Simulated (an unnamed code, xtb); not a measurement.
One start, two levels: Cl2H2O2Si2 (intended: SMILES Cl[Si@H]1O[Si@H](Cl)O1), flat 2D drawing taken as the geometry.

```xyz
8

Cl     1.0996     1.6924    -2.1007
Si    -0.0688     0.9584    -0.8797
O      1.2371    -0.2245    -0.3412
Si     0.0688    -0.9584     0.8797
Cl    -1.0996    -1.6924     2.1007
O     -1.2371     0.2245     0.3412
H     -1.1111     1.9026    -1.3096
H      1.1111    -1.9026     1.3096
```
Charge 0, spin multiplicity 1.

With GFN2-xTB in xtb 6.7.1 the first stationary point (minimum) lies 108.0 kcal/mol below the start; the intended bonds are there; point group C2h.

Question: What does PBE0/def2-TZVP, restricted in the unnamed code give from the same start?

Answer: The same connectivity: the first stationary point (saddle of order 2, 410i, 298i cm⁻¹; C2h, probably held by the symmetry of the start) lies 60.8 kcal/mol below the start; after following the imaginary mode down by a further 87.6 kcal/mol, the intended bonds are there; point group C2h.
Bonds (Å): Cl1–Si2 2.024, Si2–O3 1.667, Si2–O6 1.667, Si2–H7 1.468, O3–Si4 1.667, Si4–Cl5 2.024, Si4–O6 1.667, Si4–H8 1.468; angles (°): Cl1–Si2–O3 113.6, Cl1–Si2–O6 113.6, Cl1–Si2–H7 108.3, O3–Si2–O6 90.1, O3–Si2–H7 115.3, O6–Si2–H7 115.3, Si2–O3–Si4 89.9, O3–Si4–Cl5 113.6, O3–Si4–O6 90.1, O3–Si4–H8 115.3, Cl5–Si4–O6 113.6, Cl5–Si4–H8 108.3, O6–Si4–H8 115.3, Si2–O6–Si4 89.9. GFN2-xTB: The run left the plane of its flat start without a push: numerical noise or an electronic solution of lower symmetry broke it. Bonds are judged by distance (1.2 times the sum of covalent radii, 1.32 for bridging hydrogen, 1.5 where pieces are held stiffly; atoms across a flat four-ring of two O, N, S or halogen bridges, and doubly bridged s-block atoms, are not joined).
